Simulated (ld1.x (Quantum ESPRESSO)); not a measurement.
# Building the ultrasoft potential for Au (BLYP, non-relativistic).

Input for ld1.x (Quantum ESPRESSO) 7.5:

```
&input
   title='Au', zed=79., rel=0, dft='BLYP', iswitch=3,
   config='[Xe] 4f14 5d10 6s1 6p0',
   nld=3, rlderiv=3.50, eminld=-6.0, emaxld=5.0, deld=0.02
 /
 &inputp
   pseudotype=3, tm=.true., lloc=-2, rcloc=1.60,
   nlcc=.false.,
   which_augfun='PSQ', rmatch_augfun=1.55,
   file_pseudopw='Au.UPF', file_wfcaegen='ae.wfc', file_wfcncgen='nc.wfc', file_beta='beta', file_chi='chi', file_wfcusgen='us.wfc'
 /
6
6S  1  0   1.00   0.00  2.30  3.20  0.0
6S  1  0   0.00   3.35  2.30  3.20  0.0
5P  2  1   6.00   0.00  1.50  1.95  0.0
6P  3  1   0.00   0.00  1.50  1.95  0.0
5D  3  2  10.00   0.00  1.90  2.00  0.0
5D  3  2   0.00   1.50  1.90  2.00  0.0
 &test
   configts(1)='5p6 5d10 6s1 6p0'
 /
```

Command:

```bash
ld1.x < Au.in > Au.out
```

Resulting log (shortened: banner, matrices, multipoles, cross overlaps and the repeated all-electron block are left out):

```
[... start of the log left out ...]
     s(3D/3D) =  1.000000  <r> =   0.1695  <r2> =    0.0335  r(max) =   0.1395
     s(5S/5S) =  1.000000  <r> =   1.0269  <r2> =    1.1838  r(max) =   0.9329
     s(5P/5P) =  1.000000  <r> =   1.1190  <r2> =    1.4181  r(max) =   0.9931
     s(4D/4D) =  1.000000  <r> =   0.4609  <r2> =    0.2451  r(max) =   0.4140
     s(4F/4F) =  1.000000  <r> =   0.4868  <r2> =    0.2858  r(max) =   0.3699
     s(5D/5D) =  1.000000  <r> =   1.5829  <r2> =    3.0265  r(max) =   1.1979
     s(6S/6S) =  1.000000  <r> =   3.3721  <r2> =   13.1890  r(max) =   2.6995
     s(6P/6P) =  1.000000  <r> =   5.3813  <r2> =   35.2422  r(max) =   3.9277

     ------------------------ End of All-electron run ------------------------

     --------------------- Generating US pseudopotential ---------------------

      Generating local potential from pseudized AE potential:
      Matching radius rcloc =   1.6000
      Enforcing V''(0)=0 (lloc=-2)

      Local pseudo, rcloc= 1.617 Estimated cut-off energy=    12.54 Ry
      Wfc-us  6S rcutus= 3.176  Estimated cut-off energy=     4.62 Ry
      Wfc-us  6S rcutus= 3.176  Estimated cut-off energy=    12.20 Ry
      Wfc-us  5P rcutus= 1.926  Estimated cut-off energy=    23.51 Ry
      Wfc-us  6P rcutus= 1.926  Estimated cut-off energy=    43.63 Ry
      Wfc-us  5D rcutus= 2.025  Estimated cut-off energy=    28.60 Ry
      Wfc-us  5D rcutus= 2.025  Estimated cut-off energy=    49.10 Ry

      Problem with multipole  2  0:  6  2 l3=  2     -0.0000103

     Q pseudized with Bessel functions
     Expected ecutrho=     170.5799 due to l1=  2   l2=  2

 %%%%%%%%%%%%%%%%%%%%%%%%%%%%%%%%%%%%%%%%%%%%%%%%%%%%%%%%%%%%%%%%%%%%%%%%%%%%%%
     Error in routine chargeps (1):
     negative rho
 %%%%%%%%%%%%%%%%%%%%%%%%%%%%%%%%%%%%%%%%%%%%%%%%%%%%%%%%%%%%%%%%%%%%%%%%%%%%%%

     stopping ...
```

The run stopped because the spherical valence density built from the smooth waves and the augmentation charge turned negative at some radius.

The run took about 0.19 s on one core of a shared server CPU.
